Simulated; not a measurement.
# Two structures, one formula

The two ends of one reaction step of C₂H₉Cl₃NSi₂, doublet (PBE0-D4/def2-TZVP).

A:

```json
{"atom": "H1", "x (Å)": "-0.7576", "y (Å)": "-0.0929", "z (Å)": "1.6592"}
{"atom": "C2", "x (Å)": "-1.3943", "y (Å)": "-1.0221", "z (Å)": "-0.7580"}
{"atom": "N3", "x (Å)": "-0.2819", "y (Å)": "-0.2964", "z (Å)": "-1.1127"}
{"atom": "C4", "x (Å)": "-0.4964", "y (Å)": "1.0873", "z (Å)": "-1.4763"}
{"atom": "Si5", "x (Å)": "1.2934", "y (Å)": "-1.0197", "z (Å)": "-0.9959"}
{"atom": "Si6", "x (Å)": "0.1219", "y (Å)": "0.5897", "z (Å)": "2.6199"}
{"atom": "Cl7", "x (Å)": "1.4240", "y (Å)": "1.8042", "z (Å)": "1.6285"}
{"atom": "Cl8", "x (Å)": "1.1741", "y (Å)": "-0.7721", "z (Å)": "3.6991"}
{"atom": "Cl9", "x (Å)": "-0.9933", "y (Å)": "1.7269", "z (Å)": "3.8845"}
{"atom": "H10", "x (Å)": "-2.3728", "y (Å)": "-0.6064", "z (Å)": "-0.9562"}
{"atom": "H11", "x (Å)": "-1.2854", "y (Å)": "-2.0815", "z (Å)": "-0.5687"}
{"atom": "H12", "x (Å)": "0.4480", "y (Å)": "1.5598", "z (Å)": "-1.7443"}
{"atom": "H13", "x (Å)": "-1.1744", "y (Å)": "1.1587", "z (Å)": "-2.3341"}
{"atom": "H14", "x (Å)": "-0.9357", "y (Å)": "1.6527", "z (Å)": "-0.6463"}
{"atom": "H15", "x (Å)": "2.2704", "y (Å)": "-0.0284", "z (Å)": "-1.5056"}
{"atom": "H16", "x (Å)": "1.6253", "y (Å)": "-1.3899", "z (Å)": "0.4086"}
{"atom": "H17", "x (Å)": "1.3347", "y (Å)": "-2.2699", "z (Å)": "-1.8019"}
```

B:

H1  (-2.176, -0.283, 0.066)
C2  (-1.328, -0.847, -0.332)
N3  (-0.115, -0.024, -0.247)
C4  (-0.309, 1.233, -0.981)
Si5  (1.336, -0.905, -0.819)
Si6  (-0.063, 0.586, 1.957)
Cl7  (1.565, 1.847, 1.686)
Cl8  (0.717, -1.277, 2.467)
Cl9  (-0.869, 1.247, 3.788)
H10  (-1.549, -1.125, -1.369)
H11  (-1.205, -1.753, 0.263)
H12  (0.611, 1.817, -0.978)
H13  (-0.612, 1.042, -2.015)
H14  (-1.088, 1.824, -0.488)
H15  (1.306, -0.850, -2.307)
H16  (2.544, -0.223, -0.315)
H17  (1.234, -2.310, -0.377)
(Å)

Basis: def2-TZVPP; cores frozen in the correlated methods; orbitals are unrestricted. B3LYP uses VWN-RPA correlation.

Task: Which structure is lower at CCSD(T), and by how much? (An estimate is asked for; the value comes from the calculation.)

Result: By the calculation: B, by 0.357 eV (electronic energy, against the other). By their contacts, A is a complex of C₂H₈NSi ([CH2][N]([CH3])[SiH3]) + SiHCl₃ ([Cl][SiH]([Cl])[Cl]) and B is a complex of SiCl₃ ([Cl][Si]([Cl])[Cl]) + C₂H₉NSi (CN(C)[SiH3]).

Task: Do the other methods give the same order? (A judgement: the text doesn't fix the answer.)

Result: The calculation gives: Not all: HF gives the other order.

```json
{"method": "SPW92", "E(B) − E(A) (eV)": "-0.748"}
{"method": "PBE-D4", "E(B) − E(A) (eV)": "-0.541"}
{"method": "BLYP-D4", "E(B) − E(A) (eV)": "-0.439"}
{"method": "r2SCAN-D4", "E(B) − E(A) (eV)": "-0.410"}
{"method": "B97M-V", "E(B) − E(A) (eV)": "-0.314"}
{"method": "PBE0-D4", "E(B) − E(A) (eV)": "-0.459"}
{"method": "B3LYP-D4", "E(B) − E(A) (eV)": "-0.353"}
{"method": "r2SCAN0-D4", "E(B) − E(A) (eV)": "-0.372"}
{"method": "BHLYP-D4", "E(B) − E(A) (eV)": "-0.239"}
{"method": "CAM-B3LYP-D4", "E(B) − E(A) (eV)": "-0.258"}
{"method": "wB97X-V", "E(B) − E(A) (eV)": "-0.295"}
{"method": "wB97M-V", "E(B) − E(A) (eV)": "-0.350"}
{"method": "B2PLYP", "E(B) − E(A) (eV)": "-0.243"}
{"method": "PBE-QIDH", "E(B) − E(A) (eV)": "-0.405"}
{"method": "RPA on PBE", "E(B) − E(A) (eV)": "-0.379"}
{"method": "HF", "E(B) − E(A) (eV)": "0.323"}
{"method": "MP2", "E(B) − E(A) (eV)": "-0.506"}
{"method": "CCSD", "E(B) − E(A) (eV)": "-0.249"}
{"method": "CCSD(T)", "E(B) − E(A) (eV)": "-0.357"}
```

No T1 diagnostic of these runs exceeds 0.014. ⟨S²⟩ of the unrestricted Hartree–Fock references: 0.76 (a pure state has 0.75).

Labels in which every atom is bracketed show which atoms are joined, not bond orders.

For scale, one of the runs: CCSD(T)/def2-TZVPP, 429 basis functions, launched by `dft run in.yaml --threads 11 --pin off --events-out ev --progress --plain --max-ram 174080MiB --backend cuda --devices 0, --max-vram 75GiB`. Hardware: 11 CPU threads of an AMD EPYC 7R13 and one NVIDIA H100, shared host. Wall time 50 s; peak host memory 1.1 GiB.
